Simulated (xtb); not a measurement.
xtb input (GFN2-xTB):

```bash
xtb mol.xyz --gfn 2 --sp --chrg -1 --uhf 0
```
mol.xyz:
```
4

C     -0.70135988     0.09443554     0.00755393
N      0.53274901    -0.32205473    -0.03424666
H     -0.76010881     1.24268472     0.13805788
H      1.23902506     0.44508517     0.05634518
```

Output:

```
           -------------------------------------------------
          |                Calculation Setup                |
           -------------------------------------------------

           -------------------------------------------------
          |                 G F N 2 - x T B                 |
           -------------------------------------------------

        Reference                      10.1021/acs.jctc.8b01176
      * Hamiltonian:
        H0-scaling (s, p, d)           1.850000    2.230000    2.230000
        zeta-weighting                 0.500000
      * Dispersion:
        s8                             2.700000
        a1                             0.520000
        a2                             5.000000
        s9                             5.000000
      * Repulsion:
        kExp                           1.500000    1.000000
        rExp                           1.000000
      * Coulomb:
        alpha                          2.000000
        third order                    shell-resolved
        anisotropic                    true
        a3                             3.000000
        a5                             4.000000
        cn-shift                       1.200000
        cn-exp                         4.000000
        max-rad                        5.000000

          ...................................................
          :                      SETUP                      :
          :.................................................:
          :  # basis functions                  10          :
          :  # atomic orbitals                  10          :
          :  # shells                            6          :
          :  # electrons                        12          :
          :  max. iterations                   250          :
          :  Hamiltonian                  GFN2-xTB          :
          :  restarted?                      false          :
          :  GBSA solvation                  false          :
          :  PC potential                    false          :
          :  electronic temp.          300.0000000     K    :
          :  accuracy                    1.0000000          :
          :  -> integral cutoff          0.2500000E+02      :
          :  -> integral neglect         0.1000000E-07      :
          :  -> SCF convergence          0.1000000E-05 Eh   :
          :  -> wf. convergence          0.1000000E-03 e    :
          :  Broyden damping             0.4000000          :
          :  net charge                         -1          :
          :  unpaired electrons                  0          :
          ...................................................

 iter      E             dE          RMSdq      gap      omega  full diag
   1     -6.1560476 -0.615605E+01  0.685E+00    3.48       0.0  T
   2     -6.1663718 -0.103242E-01  0.501E+00    3.10       1.0  T
   3     -6.1682375 -0.186577E-02  0.207E+00    3.21       1.0  T
   4     -6.1744501 -0.621253E-02  0.770E-01    3.08       1.0  T
   5     -6.1747574 -0.307361E-03  0.194E-01    3.12       1.0  T
   6     -6.1747728 -0.154055E-04  0.878E-02    3.14       1.0  T
   7     -6.1747971 -0.242392E-04  0.202E-02    3.13       2.5  T
   8     -6.1747982 -0.110505E-05  0.333E-03    3.14      15.0  T
   9     -6.1747982 -0.532941E-08  0.714E-04    3.14      70.1  T
  10     -6.1747982 -0.670431E-09  0.298E-04    3.14     167.5  T

   *** convergence criteria satisfied after 10 iterations ***

         #    Occupation            Energy/Eh            Energy/eV
      -------------------------------------------------------------
         1        2.0000           -0.3102378              -8.4420
         2        2.0000           -0.2497848              -6.7970
         3        2.0000           -0.2078279              -5.6553
         4        2.0000           -0.1242572              -3.3812
         5        2.0000           -0.0875377              -2.3820
         6        2.0000           -0.0332728              -0.9054 (HOMO)
         7                          0.0819386               2.2297 (LUMO)
         8                          0.3240877               8.8189
         9                          0.4722702              12.8511
        10                          0.7154807              19.4692
      -------------------------------------------------------------
                  HL-Gap            0.1152114 Eh            3.1351 eV
             Fermi-level            0.0243329 Eh            0.6621 eV

 SCC (total)                   0 d,  0 h,  0 min,  0.001 sec
 SCC setup                      ...        0 min,  0.000 sec (  4.623%)
 Dispersion                     ...        0 min,  0.000 sec (  1.782%)
 classical contributions        ...        0 min,  0.000 sec (  0.888%)
 integral evaluation            ...        0 min,  0.000 sec (  9.774%)
 iterations                     ...        0 min,  0.001 sec ( 63.220%)
 molecular gradient             ...        0 min,  0.000 sec ( 14.420%)
 printout                       ...        0 min,  0.000 sec (  4.816%)

         :::::::::::::::::::::::::::::::::::::::::::::::::::::
         ::                     SUMMARY                     ::
         :::::::::::::::::::::::::::::::::::::::::::::::::::::
         :: total energy              -6.117858218002 Eh    ::
         :: gradient norm              0.035273142913 Eh/a0 ::
         :: HOMO-LUMO gap              3.135062862155 eV    ::
         ::.................................................::
         :: SCC energy                -6.174798170910 Eh    ::
         :: -> isotropic ES            0.172646232936 Eh    ::
         :: -> anisotropic ES         -0.001402437639 Eh    ::
         :: -> anisotropic XC          0.007035873152 Eh    ::
         :: -> dispersion             -0.001474101184 Eh    ::
         :: repulsion energy           0.056939952908 Eh    ::
         :: add. restraining           0.000000000000 Eh    ::
         :: total charge              -1.000000000000 e     ::
         :::::::::::::::::::::::::::::::::::::::::::::::::::::

           -------------------------------------------------
          |                Property Printout                |
           -------------------------------------------------

    * Orbital Energies and Occupations

         #    Occupation            Energy/Eh            Energy/eV
      -------------------------------------------------------------
         1        2.0000           -0.3102378              -8.4420
         2        2.0000           -0.2497848              -6.7970
         3        2.0000           -0.2078279              -5.6553
         4        2.0000           -0.1242572              -3.3812
         5        2.0000           -0.0875377              -2.3820
         6        2.0000           -0.0332728              -0.9054 (HOMO)
         7                          0.0819386               2.2297 (LUMO)
         8                          0.3240877               8.8189
         9                          0.4722702              12.8511
        10                          0.7154807              19.4692
      -------------------------------------------------------------
                  HL-Gap            0.1152114 Eh            3.1351 eV
             Fermi-level            0.0243329 Eh            0.6621 eV

     #   Z          covCN         q      C6AA      α(0)
     1   6 C        1.820    -0.246    38.543    10.031
     2   7 N        1.768    -0.479    33.656     8.590
     3   1 H        0.909    -0.235    13.928     5.838
     4   1 H        0.857    -0.040     3.889     3.089

 Mol. C6AA /au·bohr⁶  :        312.993889
 Mol. C8AA /au·bohr⁸  :       6459.205076
 Mol. α(0) /au        :         27.548294

Wiberg/Mayer (AO) data.
largest (>0.10) Wiberg bond orders for each atom
Note: The following floating-point exceptions are signalling: IEEE_DENORMAL
normal termination of xtb

 ---------------------------------------------------------------------------
     #   Z sym  total        # sym  WBO       # sym  WBO       # sym  WBO
 ---------------------------------------------------------------------------
     1   6 C    2.841 --     2 N    1.894     3 H    0.919
     2   7 N    2.881 --     1 C    1.894     4 H    0.966
     3   1 H    0.945 --     1 C    0.919
     4   1 H    0.998 --     2 N    0.966
 ---------------------------------------------------------------------------

Topologies differ in total number of bonds
Writing topology from bond orders to xtbtopo.mol

molecular dipole:
                 x           y           z       tot (Debye)
 q only:        0.088      -0.339      -0.038
   full:        0.494       0.445       0.053       1.696
molecular quadrupole (traceless):
                xx          xy          yy          xz          yz          zz
 q only:       -0.858       1.599      -0.691       0.171      -0.251       1.549
  q+dip:       -1.788       1.683       0.118       0.176      -0.171       1.670
   full:       -2.228       1.617      -0.277       0.162      -0.313       2.505

           -------------------------------------------------
          | TOTAL ENERGY               -6.117858218002 Eh   |
          | GRADIENT NORM               0.035273142913 Eh/α |
          | HOMO-LUMO GAP               3.135062862155 eV   |
           -------------------------------------------------

------------------------------------------------------------------------
------------------------------------------------------------------------
 total:
 SCF:
```

It need not be the lowest isomer of its formula. Whether it binds its extra electron was not tested at this geometry.
